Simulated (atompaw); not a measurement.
**Logarithmic derivatives: S (Z = 16), PAW (atompaw)**

atompaw 4.2.0.5 input, output lines left out:

```
S 16
LDA-PW scalarrelativistic loggrid 1500 logderivrange -19 5 601
3 3 0 0 0 0
3 1 2.5
0 0 0
c
v
v
v
v
1
0.85 0.80 0.60 0.75
n
n
bloechl sinc
2 1 vpsmatchnc
```

The phase is arctan(r·u′/u) with u = r·R(r), unwrapped; energies in Ry, scanned from -19 to 5 Ry. A pole is an energy at which the radial function vanishes at the test radius. The pseudo phase is shifted by a multiple of π to meet the all-electron one at the reference energy, and phase errors are pseudo minus all-electron; the curves can meet again beyond the range given. Levels narrower than the energy grid can be missing from the lists of poles.

```
channel  radius (bohr)  reference energy (Ry)  poles, all-electron  poles, pseudo  unbroken range about the reference energy with phases within 0.05 rad  phase error 1 Ry above the reference energy (rad)
      s           0.85                  -2.45               -14.31         -14.31                                                        the whole range                                             -0.000
      p           0.85                  -1.64               -10.87         -10.87                                                        the whole range                                             +0.000
```

Phases in the p channel:

```json
{"E (Ry)": "-19.00", "all-electron": "1.142", "pseudo": "1.142"}
{"E (Ry)": "-18.04", "all-electron": "1.092", "pseudo": "1.093"}
{"E (Ry)": "-17.08", "all-electron": "1.016", "pseudo": "1.017"}
{"E (Ry)": "-16.12", "all-electron": "0.884", "pseudo": "0.885"}
{"E (Ry)": "-15.16", "all-electron": "0.603", "pseudo": "0.604"}
{"E (Ry)": "-14.20", "all-electron": "-0.096", "pseudo": "-0.095"}
{"E (Ry)": "-13.24", "all-electron": "-0.963", "pseudo": "-0.963"}
{"E (Ry)": "-12.28", "all-electron": "-1.351", "pseudo": "-1.351"}
{"E (Ry)": "-11.32", "all-electron": "-1.521", "pseudo": "-1.521"}
{"E (Ry)": "-10.36", "all-electron": "-1.615", "pseudo": "-1.615"}
{"E (Ry)": "-9.40", "all-electron": "-1.677", "pseudo": "-1.677"}
{"E (Ry)": "-8.44", "all-electron": "-1.722", "pseudo": "-1.722"}
{"E (Ry)": "-7.48", "all-electron": "-1.759", "pseudo": "-1.759"}
{"E (Ry)": "-6.52", "all-electron": "-1.792", "pseudo": "-1.792"}
{"E (Ry)": "-5.56", "all-electron": "-1.822", "pseudo": "-1.822"}
{"E (Ry)": "-4.60", "all-electron": "-1.851", "pseudo": "-1.851"}
{"E (Ry)": "-3.64", "all-electron": "-1.880", "pseudo": "-1.880"}
{"E (Ry)": "-2.68", "all-electron": "-1.910", "pseudo": "-1.910"}
{"E (Ry)": "-1.72", "all-electron": "-1.943", "pseudo": "-1.943"}
{"E (Ry)": "-0.76", "all-electron": "-1.979", "pseudo": "-1.979"}
{"E (Ry)": "0.20", "all-electron": "-2.020", "pseudo": "-2.020"}
{"E (Ry)": "1.16", "all-electron": "-2.067", "pseudo": "-2.067"}
{"E (Ry)": "2.12", "all-electron": "-2.124", "pseudo": "-2.123"}
{"E (Ry)": "3.08", "all-electron": "-2.192", "pseudo": "-2.191"}
{"E (Ry)": "4.04", "all-electron": "-2.276", "pseudo": "-2.275"}
{"E (Ry)": "5.00", "all-electron": "-2.383", "pseudo": "-2.381"}
```

Run time: the atompaw run behind this took 0.59 s of wall time on one thread (processor not recorded).
